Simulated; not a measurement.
Reactions of `OC[SiH2][SeH]`.

Program: an electronic-structure code. Geometries: PBE0-D4/def2-TZVP. ΔE: electronic, gas phase. CCSD(T)/CBS is the MP2 limit (def2-TZVPP, def2-QZVPP) plus CCSD(T) − MP2 in def2-TZVPP, frozen cores. This one scheme is used for every species, atoms too. Open shells (•) are unrestricted, without spin–orbit coupling. Spin–orbit coupling would lower the free atoms: a little for C, O, Si; clearly for Se. Bonds to As, Se are less sure, by a few kJ/mol each and by 10 to 20 or more in all where they break to atoms, as the def2 sets lack core-valence functions. Scalar relativity is left out up to krypton. One conformer a species, not always the lowest.

```
                                                         reaction  CCSD(T)/CBS(def2) (kcal/mol)
`OC[SiH2][SeH]` + `C1N[SiH2]O1` → `OCN1CO[SiH2]1` + `[SiH3][SeH]`                           3.5
                     `OC[SiH2][SeH]` → C• + 6 H• + O• + Se• + Si•                         787.1
                  `OC[SiH2][SeH]` + `BN` → `BNCO` + `[SiH3][SeH]`                           4.8
                   `OC[SiH2][SeH]` + `C#C` → `C#C[SiH2]CO` + H₂Se                           5.4
               `OC[SiH2][SeH]` + `OCF` → `FCO[SiH2][SeH]` + CH₃OH                         -26.2
             `OC[SiH2][SeH]` → `[CH2]` (triplet) + `O[SiH2][SeH]`                             ?
             `OC[SiH2][SeH]` + `[AsH3]` → `OC[SiH2][AsH2]` + H₂Se                             ?
       `OC[SiH2][SeH]` + `N[SiH3]` → `[SiH3]N[SiH2][SeH]` + CH₃OH                         -19.9
                     `OC[SiH2][SeH]` + H₂ → `[SiH3][SeH]` + CH₃OH                          -8.1
              `OC[SiH2][SeH]` + H₂Se → `[SeH][SiH2][SeH]` + CH₃OH                             ?
```

**Question.** Fill in the missing values. (Best estimate.)

**Answer.** The program gave: `OC[SiH2][SeH]` → `[CH2]` (triplet) + `O[SiH2][SeH]`: +63.8 kcal/mol; `OC[SiH2][SeH]` + `[AsH3]` → `OC[SiH2][AsH2]` + H₂Se: +7.3 kcal/mol; `OC[SiH2][SeH]` + H₂Se → `[SeH][SiH2][SeH]` + CH₃OH: -19.8 kcal/mol.

Largest T1 diagnostic: 0.013, for `C#C`.

Wall times of runs on species here (2 to 13 atoms): PBE0-D4/def2-TZVPP single point (20 runs), 0.05 to 4 s each on 2 to 4 threads, plus one NVIDIA H100 GPU for one of the runs; PBE0-D4/def2-TZVP relaxation (20 runs), 0.15 to 56 s each on 2 to 4 threads, plus one NVIDIA H100 GPU for one of the runs; CCSD(T)/def2-QZVPP single point (8 runs), 0.15 s to 2.5 min each on 2 to 4 threads; PBE0-D4/def2-TZVP vibrational analysis (17 runs), 0.15 s to 4.2 min each on 2 to 4 threads. They ran on various AMD EPYC, Arm Neoverse and Intel Xeon processors (where recorded). Some hosts and some GPUs were shared, so the times are rough. The program was a development build.
